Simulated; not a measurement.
Values are calculated unless marked as measured or tabulated.
Species: Rf IV. Configuration: [Rn] 5f14 7d1 (not the ground configuration). Code: a radial shooting solver on a logarithmic mesh with Libxc functionals. Model: Dirac Kohn-Sham, PBE, spin-unpolarised, spherical densities, point nucleus; open shells are shared between the two j in proportion to 2j + 1.

Radial electron density D(r) = 4 pi r^2 rho(r):

r (bohr),D(r) (e/bohr)
0.0007934,37.03
0.000931,44.28
0.001101,53.15
0.001292,62.85
0.001529,74.38
0.001794,86.59
0.002122,100.5
0.002491,114.5
0.002946,129.5
0.003458,143.3
0.00409,156.4
0.0048,166.5
0.005678,173.5
0.006663,176.0
0.007882,173.9
0.009249,168.2
0.01094,160.0
0.01284,153.0
0.01519,150.1
0.01797,154.7
0.02108,166.7
0.02494,184.6
0.02927,200.2
0.03462,207.4
0.04063,201.5
0.04806,185.4
0.0564,171.9
0.06672,172.2
0.0783,187.7
0.09262,205.2
0.1087,203.3
0.1286,176.9
0.1509,147.5
0.1785,138.4
0.2095,150.7
0.2478,157.0
0.2908,135.5
0.344,95.41
0.4037,67.17
0.4775,58.77
0.5648,58.94
0.6629,53.99
0.7841,42.92
0.9202,32.07
1.089,22.99
1.277,16.03
1.511,9.874
1.773,5.328
2.098,2.258
2.462,0.7901
2.912,0.2415
3.417,0.1844
4.042,0.2722
4.744,0.3075
5.611,0.2292
6.585,0.1150
7.79,0.03623
9.141,0.007529
10.81,0.0008199

D(r) has 6 maxima, at r = 0.00672, 0.0349, 0.0995, 0.238, 0.543, 4.63 bohr, and minima at 0.0151, 0.0611, 0.173, 0.489, 3.26 bohr, inside which lie 2.16, 10.67, 30.34, 63.99, 100.10 electrons.

Run time: the run behind this needed 0.25 s on one thread (processor not recorded).
